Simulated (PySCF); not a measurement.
Telling isomers of C7H9N apart by NMR

Theoretical values (PySCF): shielding tensors at PBE0/pcSseg-1 (GIAO), geometry from GFN2-xTB. Equivalent nuclei averaged, isolated molecule, one computed conformer, non-relativistic Hamiltonian.

Shifts are taken against calculated references (same method and geometry level): 1H, 13C against TMS. Where no couplings were computed, multiplicities follow the n + 1 count of equivalent neighbours, and m marks all less simple cases (inequivalent or close neighbours, rings, F or P nearby). Shifts are as computed. Against solution values, carbons near 30 ppm lie about +3 ppm off and those near 130 ppm about +5 ppm (rms about the fit 2.1 ppm; single classes can miss by 10 ppm). Of 1328 compounds with measured shifts, 309 miss one by over three times the rms of a fit or turn the order of signals round; such compounds aren't used in these exercises. Signals without a measured value on file couldn't be tested in this way; 1H shifts scatter by 0.2 ppm about their fit, and single ones miss by 0.5 ppm. OH and NH positions are gas-phase values without hydrogen bonding to other molecules.

(1) Tabulate the signals of `N#C[C@H]1C[C@@H]2C[C@@H]2C1`, `Cc1ccccc1N`, `C=CC(C=C)=CN=C` and their relative energies.

(2) What is the quickest way to tell N#C[C@H]1C[C@@H]2C[C@@H]2C1 from C=CC(C=C)=CN=C?

(3) What is the quickest way to tell Cc1ccccc1N from C=CC(C=C)=CN=C?

(4) What is the quickest way to tell N#C[C@H]1C[C@@H]2C[C@@H]2C1 from Cc1ccccc1N?

Results:

(1) 
| SMILES | carbon types | δC | δH | E rel. (kcal/mol) |
| --- | --- | --- | --- | --- |
| N#C[C@H]1C[C@@H]2C[C@@H]2C1 | 1×C 3×CH 3×CH2 | 127.0, 38.5, 23.4, 20.9, 8.8 | 2.27 (m, 2H), 2.19 (m, 2H), 2.17 (m, 1H), 1.37 (m, 2H), 0.48 (m, 1H), -0.17 (m, 1H) | 30.4 |
| Cc1ccccc1N | 2×C 4×CH 1×CH3 | 150.2, 135.9, 133.0, 123.8, 122.5, 117.3, 20.1 | 7.34 (d, 1H), 7.33 (m, 1H), 6.87 (m, 1H), 6.74 (d, 1H), 3.31 (br s, 2H), 2.20 (s, 3H) | 0.0 |
| C=CC(C=C)=CN=C | 1×C 3×CH 3×CH2 | 152.8, 149.7, 145.2, 142.7, 141.4, 129.9, 126.8 | 8.08 (m, 1H), 7.54 (d, 1H), 7.14 (d, 1H), 6.71 (m, 1H), 6.66 (s, 1H), 6.20 (m, 1H), 5.98 (m, 1H), 5.83 (m, 1H), 5.78 (m, 1H) | 66.1 |

Energies are electronic energies at PBE0/pcSseg-1 on these geometries, without zero-point or thermal terms, each for the one conformer computed, which needn't be the lowest.

(2) Count the carbon signals: 5 against 7. The first has an sp3 CH2 in a ring at 38.5 ppm, the second a C=N carbon (CH2) at 152.8 ppm. Their most deshielded carbons lie at 127.0 and 152.8 ppm. In the proton spectra the most deshielded non-exchanging signals are 2.27 (m, 2H) and 8.08 (m, 1H).

(3) Both give the same number of carbon signals, but DEPT or the intensities differ. The first has a methyl carbon on an aromatic ring (CH3) at 20.1 ppm, the second a C=N carbon (CH2) at 152.8 ppm. Their most deshielded carbons lie at 150.2 and 152.8 ppm. In the proton spectra the most deshielded non-exchanging signals are 7.34 (d, 1H) and 8.08 (m, 1H).

(4) Count the carbon signals: 5 against 7. The first has an sp3 CH2 in a ring at 38.5 ppm, the second an aromatic CH at 135.9 ppm. Their most deshielded carbons lie at 127.0 and 150.2 ppm. In the proton spectra the most deshielded non-exchanging signals are 2.27 (m, 2H) and 7.34 (d, 1H).

Cost: 3 timed runs behind this (PBE0/pcSseg-1 NMR shielding; inputs of 17 atoms) took 14 to 31 s of wall time each, on one thread of AMD EPYC 9R45 or Arm Neoverse V1. The hosts were shared with other jobs, which can slow a run.
